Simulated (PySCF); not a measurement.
C₅H₁₃PSSi.
Bonds: Si1–C2, C2–P3, P3–C4, C4–C5, C5–S6, S6–C7, C7–C8, P3–C8. Hydrogens: H9, H10, H11 on Si1; H12, H13 on C2; H14, H15 on C4; H16, H17 on C5; H18, H19 on C7; H20, H21 on C8.

Level: PBE0/pcSseg-1 in PySCF, non-relativistic, on one gas-phase PBE0-D3(BJ)/def2-SVP geometry that isn't relaxed in the solvent. The solvent is an IEF-PCM continuum (van der Waals radii × 1.2). Specific hydrogen bonds and non-electrostatic terms are outside this model.

Gas phase at PBE0/pcSseg-1: HOMO -6.44 eV, LUMO 0.56 eV, dipole 1.11 D.

What does the continuum do to the energy, the frontier levels and the dipole at PBE0/pcSseg-1 in tetrahydrofuran and acetone?

| solvent | ε | E(solvent) − E(gas) (kcal/mol) | polarisation term (kcal/mol) | distortion of the solute (kcal/mol) | HOMO (eV) | LUMO (eV) | dipole (D) |
| --- | --- | --- | --- | --- | --- | --- | --- |
| tetrahydrofuran | 7.426 | -4.08 | -4.62 | 0.54 | -6.48 | 0.73 | 1.51 |
| acetone | 20.49 | -4.77 | -5.51 | 0.74 | -6.49 | 0.74 | 1.58 |

The first energy column is the sum of the next two and covers electrostatics alone. From tetrahydrofuran to acetone the lowering changes by a factor 1.17, Onsager's factor (ε − 1)/(2ε + 1) by 1.15 and ε itself by 2.8.

Which radius a makes the point-dipole formula ΔE = −[(ε − 1)/(2ε + 1)]·μ²/a³ give the value in acetone, with the gas-phase dipole?

μ = 0.438 au and |ΔE| = 0.00759 Eh give a = 1.20 Å; the farthest nucleus lies 4.47 Å from the centroid of the nuclei, so such a sphere wouldn't even hold the nuclei. The formula assumes a rigid point dipole at the centre of a sphere.

Which Mulliken charges (PBE0/pcSseg-1) respond most in acetone (means over atoms taken as equivalent)?

| atoms | environment | gas (e) | solvent (e) | change |
| --- | --- | --- | --- | --- |
| S6 | sulfide sulfur | -0.007 | -0.077 | -0.070 |
| P3 | phosphine phosphorus | +0.346 | +0.291 | -0.055 |
| H12/H13 | methylene hydrogen | +0.173 | +0.189 | +0.016 |
| Si1 | SiH3 silicon | +0.493 | +0.509 | +0.016 |
| H16/H17/H18/H19 | methylene hydrogen | +0.162 | +0.173 | +0.011 |
| H14/H15/H20/H21 | methylene hydrogen | +0.154 | +0.165 | +0.011 |

How do the nuclear quadrupole coupling constants eQVzz/h respond in acetone?

```csv
nucleus,Q (barn),gas (MHz),solvent (MHz),η gas,η solvent
33S at S6,-0.06781,48.46,46.37,0.59,0.60
```

Time: 45 s of wall time; peak memory 1.3 GiB. Hardware: an Arm Neoverse V1 with one thread, no GPU (shared host). This is the whole shielding run at PBE0/pcSseg-1 in acetone, SCF included.
